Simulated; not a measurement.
```yaml
crystal:
  periodic: [true, true, true]
  atoms:
    - {symbol: F, position_ang: [0.664230, -1.331285, 1.767017]}
    - {symbol: C, position_ang: [0.385264, -0.571886, 0.720550]}
    - {symbol: C, position_ang: [1.153329, -0.246490, -0.326085]}
    - {symbol: O, position_ang: [0.398460, 0.562966, -1.179957]}
    - {symbol: Si, position_ang: [-0.942342, 0.337851, -0.169099]}
    - {symbol: Cl, position_ang: [-1.691500, 2.066601, 0.580210]}
    - {symbol: H, position_ang: [2.168202, -0.485664, -0.622721]}
    - {symbol: H, position_ang: [-2.043544, -0.389291, -0.825616]}
basis:
  gaussian: {orbitals: def2-SVPD}
hamiltonian: {xc: {name: wB97X-V}}
output: {forces: true}
```

```sh
$ dft run in.yaml --threads 4 --pin off --events-out ev --progress --plain --max-ram 10444MiB
```

Shortened log:

```
Error: YAML parse error: error: line 2 column 3: crystal: missing field `lattice` (a structure is typed as `lattice` and `atoms`, a molecule's as `atoms` in Å alone, or read from a run's directory, `checkpoint`)
 --> <input>:2:3
1 | crystal:
2 |   periodic: [true, true, true]
3 |   atoms:
4 |     - {symbol: F, position_ang: [0.664230, -1.331285, 1.767017]}
```

What is wrong with this run?

The molecule is marked periodic without a cell. The program refused the input.
